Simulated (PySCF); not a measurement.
# Spinor energies of No⁶⁵⁺ (nobelium, charge +65)

Start: [Kr] 4d1; 4d5/2 filled at m_j = +5/2. Calculated with PySCF 2.14 in an even-tempered Gaussian basis (15 s from 12 bohr⁻², ratio 2.8; 14 p from 16 bohr⁻², ratio 2.8; 9 d from 16 bohr⁻², ratio 2.8; 3 f from 57 bohr⁻², ratio 3): generalised Hartree-Fock with the X2C-1e Hamiltonian and a Gaussian nucleus; one run each with spin-orbit coupling (SO) screened by Boettger's factors, then bare. This is a chosen level, not necessarily the ground level.

| spinor shell | electrons | ε, screened SO (eV) | ε, bare SO (eV) | weight of nominal j (bare SO) | rms radius, bare SO (bohr) |
| --- | --- | --- | --- | --- | --- |
| 1s1/2 | 2 | -154160.0 | -154151.9 | 1.000 | 0.0129 |
| 2s1/2 | 2 | -33456.0 | -33453.4 | 1.000 | 0.0525 |
| 2p1/2 | 2 | -32500.9 | -32643.4 | 1.000 | 0.0433 |
| 2p3/2 | 4 | -26016.1 | -25986.5 | 1.000 | 0.0544 |
| 3s1/2 | 2 | -11631.1 | -11630.3 | 1.000 | 0.133 |
| 3p1/2 | 2 | -11207.1 | -11241.0 | 1.000 | 0.125 |
| 3p3/2 | 4 | -9601.5 | -9593.9 | 1.000 | 0.146 |
| 3d3/2 | 4 | -8978.5 | -8999.8 | 1.000 | 0.125 |
| 3d5/2 | 6 | -8673.0 | -8660.1 | 1.000 | 0.130 |
| 4s1/2 | 2 | -5478.4 | -5478.1 | 1.000 | 0.278 |
| 4p1/2 | 2 | -5290.7 | -5301.9 | 1.000 | 0.270 |
| 4p3/2 | 4 | -4757.6 | -4755.0 | 1.000 | 0.299 |
| 4d5/2 | 1 | -4392.6 | -4388.2 | 1.000 | 0.292 |

```
   quantity   screened SO       bare SO
E (hartree)  -33073.57980  -33082.51569
        M_J           5/2           5/2
       ⟨J²⟩         8.750         8.750
       ⟨L²⟩         6.357         6.376
       ⟨S²⟩         1.107         1.126
```

Each row is a mean over spinors that exchange with the open shell spreads, by up to 21.819 eV (4p3/2).

Breit and QED terms are absent; they matter most for the inner s and p1/2 levels.

Densities and radii are taken from the X2C orbitals without a picture-change correction, which distorts them close to the nucleus.
